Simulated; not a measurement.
Values are calculated unless marked as measured or tabulated.
Correlation energies from several functionals, in hartree. Species: Re2+ [Xe] 4f14 5d5; Lr3+ [Rn] 5f14; K [Ar] 4s1; Ar [Ar]. Code: a radial shooting solver on a logarithmic mesh with Libxc functionals. Model: non-relativistic Kohn-Sham, LDA (Slater exchange, Perdew-Wang correlation), spin-polarised, spherical densities, point nucleus. Every spin shell is full or empty, so the densities are truly spherical. Functionals are evaluated on that one density, not self-consistently.

| functional | Re2+ | Lr3+ | K | Ar |
|---|---|---|---|---|
| PW92 | -7.5881 | -10.979 | -1.4887 | -1.4232 |
| Wigner | -3.8551 | -5.4643 | -0.94794 | -0.92980 |
| PBE | -4.4335 | -6.6186 | -0.72985 | -0.70328 |
| PBEsol | -4.9685 | -7.3613 | -0.84865 | -0.81653 |
| LYP | -3.9384 | -5.6299 | -0.78206 | -0.75160 |
| P86 | -4.9778 | -7.3990 | -0.83301 | -0.79889 |
| PW91 | -4.7628 | -7.0790 | -0.79840 | -0.76769 |
| AM05 | -7.1465 | -10.407 | -1.3532 | -1.2928 |
| TPSS | -4.4283 | -6.6150 | -0.73259 | -0.70769 |
| revTPSS | -4.4646 | -6.6588 | -0.75003 | -0.72498 |
| SCAN | -4.4761 | -6.6791 | -0.72315 | -0.69222 |
| B95 | -5.4946 | -8.2991 | -0.85383 | -0.81495 |

Timing: 4 timed runs behind this took 0.32 to 0.73 s of wall time each, on one thread (processor not recorded).
